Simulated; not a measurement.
Species: Mg4+. Configuration: 1s1.5 2s2 2p4 3p0.5 (fractional occupations, a model configuration).

Calculated with a radial shooting solver on a logarithmic mesh with Libxc functionals: scalar-relativistic Kohn-Sham, Wu-Cohen GGA, spin-polarised, spherical densities, finite nucleus; open shells are filled with parallel spins first; Fermi nuclear charge, rms radius 3.057 fm.

Energy parts (eV):
| part | energy |
|---|---|
| total | -4561.155 |
| kinetic | 4568.286 |
| electron-nucleus | -10371.155 |
| Hartree | 1576.955 |
| exchange-correlation | -335.241 |

Orbitals (lengths in bohr, moments of r in powers of bohr; r(90%) holds 90 % of the orbital's charge):
orbital,occ.,eigenvalue (eV),r(90%),<r>,<1/r>
1s up,1,-1431.589,0.230,0.1287,11.77
1s down,0.5,-1407.599,0.231,0.1292,11.73
2s up,1,-177.0692,0.973,0.6235,2.352
2s down,1,-169.6274,0.989,0.6331,2.313
2p up,3,-147.1292,0.940,0.5678,2.289
2p down,1,-138.8552,0.965,0.5817,2.239
3s up,0,-50.7674,2.66,1.818,0.7704
3p up,0.5,-43.3571,2.83,1.903,0.7175
3d up,0,-32.9557,3.07,1.988,0.6035

The highest occupied level is 3p up at -43.357 eV. The configuration is held as typed, so some empty levels lie below it. The electron density at the nucleus is 922.4 e/bohr^3 (large components only). Summed over all electrons, <r^2> = 4.672 bohr^2, which gives a Langevin (diamagnetic) susceptibility term of -3.7 x 10^-6 cm^3/mol. Spin moment in Bohr magnetons: 3. The density falls to 0.001 e/bohr^3 at r = 2.82 bohr.

Time and hardware: the calculation behind this needed 0.09 s of wall time on one thread (processor not recorded).
